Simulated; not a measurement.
A nudged elastic band was laid between two geometries of H$_{6}$OSSi$_{3}$ (11 atoms, charge 0, multiplicity 1).

Computed with RKS B3LYP-D4/def2-SVP.

```yaml
movable_images: 5
climbing_image: yes
spring: 5.0 eV/Å²
optimiser: quadratic models (default)
start_path: through a guess of the saddle point
force_threshold: 0.05 eV/Å
iteration_limit: 60
end_points: relaxed
```

Image 0:

```xyz
11
Properties=species:S:1:pos:R:3
O -1.800 1.918 0.694
Si -0.300 1.347 0.249
Si 0.410 -0.762 1.049
Si 0.778 -1.154 -1.245
S -0.236 0.690 -1.840
H -2.551 1.321 0.580
H 0.605 2.498 0.491
H 1.559 -0.859 1.997
H -0.733 -1.573 1.572
H 0.122 -2.341 -1.866
H 2.211 -1.143 -1.660
```

Image 6:

```xyz
11
Properties=species:S:1:pos:R:3
O -1.745 1.887 1.300
Si -0.099 1.703 1.020
Si 0.091 -0.782 1.162
Si 0.913 -0.894 -1.027
S -0.305 0.829 -1.757
H -2.321 1.118 1.395
H 0.700 1.553 -2.302
H 1.010 -1.435 2.147
H -1.212 -1.532 1.171
H 0.700 -2.052 -1.942
H 2.334 -0.452 -1.146
```

**Question.** What changes between the two ends?

**Answer.** Bonds broken: Si2–S5, Si2–H7. Bonds formed: S5–H7.

**Question.** What energy profile does the band end with?

**Answer.** It converged. The highest image is number 4 of 0 to 6, 2.36 eV above the first end and 0.56 eV above the last; the last end lies 1.79 eV above the first. Neighbouring images differ by up to 1.4 eV, so the band resolves the path poorly. A vibrational analysis at the climbing image gives one clearly imaginary mode, 889i cm⁻¹: a first-order saddle point. The orbitals stay closed-shell, which can raise the energy where a bond breaks towards radicals; this wasn't checked here.

| image | path coordinate (Å) | energy (eV) | Si2–S5 (Å) | Si2–H7 (Å) | S5–H7 (Å) |
| --- | --- | --- | --- | --- | --- |
| 0 | 0.00 | 0.00 | 2.19 | 1.48 | 3.07 |
| 1 | 0.74 | 0.02 | 2.19 | 1.48 | 3.06 |
| 2 | 1.48 | 0.10 | 2.20 | 1.48 | 2.96 |
| 3 | 2.22 | 1.00 | 2.34 | 1.46 | 2.38 |
| 4 | 2.97 | 2.36 | 2.74 | 1.63 | 1.71 |
| 5 | 3.88 | 1.91 | 3.17 | 2.60 | 1.36 |
| 6 | 4.79 | 1.79 | 2.92 | 3.42 | 1.35 |

**Question.** What is the geometry of the highest image?

**Answer.** 
```xyz
11
Properties=species:S:1:pos:R:3:forces:R:3
O -1.618 2.053 1.126 0.00 0.00 0.00
Si -0.113 1.540 0.629 0.00 0.00 0.00
Si 0.234 -0.802 0.999 0.00 0.00 0.00
Si 0.923 -1.009 -1.226 0.00 0.00 0.00
S -0.421 0.556 -1.913 0.00 0.00 0.00
H -2.255 1.391 1.424 0.00 0.00 0.00
H 0.272 1.785 -0.938 0.00 0.00 0.00
H 1.116 -1.174 2.146 0.00 0.00 0.00
H -1.095 -1.472 1.149 0.00 0.00 0.00
H 0.660 -2.276 -1.966 0.00 0.00 0.00
H 2.361 -0.650 -1.410 0.00 0.00 0.00
```

The band took 30 iterations and of the order of 18 core-minutes.

The run took 9.1 min on 2 threads of Arm Neoverse V1, with other jobs on the host, peak memory 0.29 GiB.
